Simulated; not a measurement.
Species: Sg II. Configuration: [Rn] 5f14 6d3 7s2. All-electron calculation, non-relativistic Kohn-Sham, r2SCAN, spin-polarised, spherical densities, point nucleus; open shells are filled with parallel spins first (spin-orbit coupling, left out, can overturn this in heavy ions); meta-GGA in the generalised Kohn-Sham scheme; relativity is left out, which matters for an element this heavy. Program: a radial shooting solver on a logarithmic mesh with Libxc functionals.

Normalised radial functions P(r) = r R(r), r in bohr:

r	6p down	6d down	7s down
0.0007645	0.0007	0.0000	0.0100
0.001053	0.0013	0.0000	0.0134
0.00145	0.0025	0.0000	0.0177
0.001997	0.0046	0.0000	0.0229
0.00275	0.0084	0.0001	0.0289
0.003787	0.0151	0.0003	0.0352
0.005215	0.0264	0.0008	0.0405
0.007181	0.0450	0.0019	0.0426
0.00989	0.0733	0.0046	0.0382
0.01362	0.1123	0.0105	0.0233
0.01876	0.1567	0.0230	-0.0041
0.02583	0.1888	0.0467	-0.0395
0.03557	0.1737	0.0864	-0.0661
0.04898	0.0723	0.1387	-0.0564
0.06746	-0.1100	0.1794	0.0052
0.09216	-0.2551	0.1570	0.0799
0.1269	-0.1772	0.0226	0.0790
0.1748	0.1568	-0.1757	-0.0403
0.2407	0.3639	-0.2399	-0.1301
0.3315	0.0335	-0.0109	-0.0088
0.4565	-0.4782	0.3172	0.1740
0.6286	-0.3402	0.3112	0.0804
0.8657	0.4289	-0.1238	-0.2085
1.192	0.9682	-0.6104	-0.2622
1.642	0.8471	-0.7861	0.0519
2.261	0.4183	-0.6401	0.4479
3.113	0.1207	-0.3805	0.6240
4.288	0.0214	-0.1725	0.4862
5.905	0.0016	-0.0482	0.2169
8.131	0.0000	-0.0072	0.0497
11.2	0.0000	-0.0005	0.0050

6p down: eigenvalue -45.272 eV, 4 radial nodes at r = 0.0562, 0.153, 0.338, 0.733 bohr, <r> = 1.46 bohr, 90 % of the charge inside 2.09 bohr. 6d down (empty): eigenvalue -13.626 eV, 3 radial nodes at r = 0.132, 0.335, 0.803 bohr, <r> = 2.05 bohr, 90 % of the charge inside 3.16 bohr. 7s down: eigenvalue -10.530 eV, 6 radial nodes at r = 0.0180, 0.0661, 0.160, 0.336, 0.689, 1.58 bohr, <r> = 3.55 bohr, 90 % of the charge inside 5.09 bohr.

The run behind this needed 0.29 s (wall time) on one thread (processor not recorded).
